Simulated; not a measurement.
Z-matrix (Å, degrees):
```
C
C 1 1.516
H 1 1.093 2 111.0
H 1 1.095 2 112.0 3 -120.1
H 1 1.096 2 110.4 3 120.0
O 2 1.416 1 112.3 3 -174.4
In 2 2.201 1 113.5 3 59.1
H 2 1.093 1 109.1 3 -58.7
H 6 0.961 2 108.6 1 -56.3
S 7 2.399 2 109.4 1 126.4
H 7 1.719 2 135.2 1 -51.6
H 10 1.345 7 91.7 2 9.1
```

Total charge 0; spin multiplicity 1. In: def2 effective core potential.

Question: List the PBE/def2-TZVPP orbital energies in eV. (An estimate is asked.)

Answer: Computed: Occupied: -2395.29, -510.66, -270.56, -269.13, -208.23, -154.36, -154.27, -154.19, -121.87, -79.62, -79.36, -79.29, -25.93, -19.04, -18.97, -18.71, -18.68, -18.63, -18.33, -17.01, -15.51, -12.13, -11.43, -10.90, -10.02, -9.45, -9.31, -8.65, -7.65, -6.83, -6.04, -5.56. Lowest empty: -2.16, -1.22, -0.46, 0.04, 0.54, 1.03, 1.10, 1.54.
